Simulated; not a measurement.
Bk III, 95 electrons, occupied as [Rn] 5f9.

Method: Dirac Kohn-Sham, BLYP, spin-unpolarised, spherical densities, point nucleus; open shells fill j = l - 1/2 first; computed with a radial shooting solver on a logarithmic mesh with Libxc functionals.

Energy parts (eV):
part                       energy
total                  -877021.73
kinetic                1112353.75
electron-nucleus      -2298141.37
Hartree                 323197.67
exchange-correlation    -14431.78

Orbitals (lengths in bohr, moments of r in powers of bohr):
| orbital | occ. | eigenvalue (eV) | <1/r> | <r^2> | small-component weight |
|---|---|---|---|---|---|
| 1s1/2 | 2 | -132033.8 | 136.2 | 0.0002239 | 1.45e-01 |
| 2s1/2 | 2 | -25175.28 | 34.81 | 0.003270 | 3.45e-02 |
| 2p1/2 | 2 | -24305.76 | 34.64 | 0.002228 | 3.46e-02 |
| 2p3/2 | 4 | -19302.00 | 24.24 | 0.003388 | 2.86e-02 |
| 3s1/2 | 2 | -6469.640 | 12.56 | 0.02122 | 1.19e-02 |
| 3p1/2 | 2 | -6076.470 | 12.44 | 0.01897 | 1.19e-02 |
| 3p3/2 | 4 | -4907.348 | 9.677 | 0.02503 | 1.01e-02 |
| 3d3/2 | 4 | -4302.243 | 9.582 | 0.01865 | 9.99e-03 |
| 3d5/2 | 6 | -4072.874 | 9.059 | 0.02024 | 9.56e-03 |
| 4s1/2 | 2 | -1707.192 | 5.386 | 0.09731 | 4.42e-03 |
| 4p1/2 | 2 | -1527.734 | 5.265 | 0.09648 | 4.31e-03 |
| 4p3/2 | 4 | -1214.821 | 4.318 | 0.1228 | 3.62e-03 |
| 4d3/2 | 4 | -934.6582 | 4.144 | 0.1205 | 3.41e-03 |
| 4d5/2 | 6 | -878.3197 | 3.959 | 0.1286 | 3.25e-03 |
| 4f5/2 | 6 | -509.2471 | 3.712 | 0.1186 | 2.91e-03 |
| 4f7/2 | 8 | -493.9207 | 3.643 | 0.1224 | 2.84e-03 |
| 5s1/2 | 2 | -397.1230 | 2.427 | 0.4044 | 1.50e-03 |
| 5p1/2 | 2 | -324.8101 | 2.311 | 0.4345 | 1.39e-03 |
| 5p3/2 | 4 | -246.0571 | 1.951 | 0.5540 | 1.14e-03 |
| 5d3/2 | 4 | -141.1841 | 1.731 | 0.6818 | 9.31e-04 |
| 5d5/2 | 6 | -129.4980 | 1.658 | 0.7322 | 8.75e-04 |
| 6s1/2 | 2 | -67.9508 | 1.009 | 1.983 | 3.58e-04 |
| 6p1/2 | 2 | -46.8893 | 0.8899 | 2.499 | 2.83e-04 |
| 6p3/2 | 4 | -34.7276 | 0.7340 | 3.474 | 2.02e-04 |
| 5f5/2 | 6 | -17.8633 | 1.113 | 1.833 | 4.28e-04 |
| 5f7/2 | 3 | -16.4076 | 1.076 | 1.989 | 4.04e-04 |

The highest occupied level is 5f7/2 at -16.408 eV. Summed over all electrons, <r^2> = 55.07 bohr^2, which gives a Langevin (diamagnetic) susceptibility term of -43.6 x 10^-6 cm^3/mol.

Run time: the run behind this took 0.21 s of wall time on one thread of Arm Neoverse V2. The host was shared with other jobs.
